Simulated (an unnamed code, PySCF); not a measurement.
Stretching the B1–H2 bond in BH3O (SMILES BO) (multiplicity 1 held, fragments rigid). Energies count from the point at 1.192 Å.
Geometry at that point (charge 0, multiplicity 1):
```xyz
5

B     -0.448    -0.553     0.061
H     -0.338    -1.338     0.952
H     -1.302    -0.642    -0.773
O      0.445     0.460     0.028
H      0.321     1.070    -0.707
```

```csv
level,energy at R = 3.814 Å (kcal/mol),cost
U-HF/6-31G*,90.39,-
R-HF/cc-pVTZ,172.24,-
R-PBE/cc-pVTZ,128.75,×1
U-PBE/cc-pVTZ,106.04,-
U-r2SCAN/cc-pVTZ,105.13,-
R-B3LYP/cc-pVTZ,139.35,×1
R-MP2/cc-pVTZ,146.49,-
U-MP2/cc-pVTZ,108.19,-
R-SCS-MP2/cc-pVTZ,141.82,-
U-CCSD/cc-pVTZ,110.37,-
R-CCSD(T)/cc-pVTZ,100.54,×9
"CASSCF(2,2)/cc-pVTZ",97.75,-
"SC-NEVPT2 on CASSCF(2,2)/cc-pVTZ",106.58,-
"FIC-MRCISD+Q on CASSCF(2,2)/cc-pVTZ",109.96,-
```

The rows run from 90.39 (U-HF/6-31G*) to 172.24 kcal/mol (R-HF/cc-pVTZ). In cc-pVTZ the value moves R-HF 172.24, R-MP2 146.49, R-CCSD(T) 100.54, a shift of -71.71 from R-HF to R-CCSD(T). At this length restricted coupled cluster breaks down (T1 = 0.096): the R-CCSD(T) value, which falls below SC-NEVPT2 (106.58) and FIC-MRCISD+Q (109.96), reflects a failure of the method and is not the bond's true energy.

R- and RO- levels are restricted; in cc, def2 and unpolarised 6-31G sets they are followed outwards from rest. U- levels take the lowest unrestricted solution at each point, which mixes spins at long bonds. Active spaces are followed from a long bond inwards. Levels need not reach the same state.

Correlated levels freeze the cores. Rows in 6-31G* carry no dispersion term and start afresh at each structure (6-31G* with six Cartesian d functions).

Doubts at one or more of the structures used: a spin-contaminated determinant (U-HF/6-31G*, U-PBE/cc-pVTZ, U-r2SCAN/cc-pVTZ, U-MP2/cc-pVTZ, U-CCSD/cc-pVTZ); a restricted determinant that unrestricted orbitals would lower (R-HF/cc-pVTZ, R-PBE/cc-pVTZ, R-B3LYP/cc-pVTZ, R-MP2/cc-pVTZ, R-SCS-MP2/cc-pVTZ, R-CCSD(T)/cc-pVTZ); other coupled-cluster roots lie near (R-CCSD(T)/cc-pVTZ); T1 above 0.05 (R-CCSD(T)/cc-pVTZ).

Run with the unnamed code (Gaussian orbitals); PySCF for 6-31G* rows. Values without a source in brackets are computed.

Costs are rough ratios of core time to R-PBE/cc-pVTZ (about 0.9 s over the structures, on one shared machine); a dash marks a level with no comparable run of its own.

The unnamed code is a first-principles code.
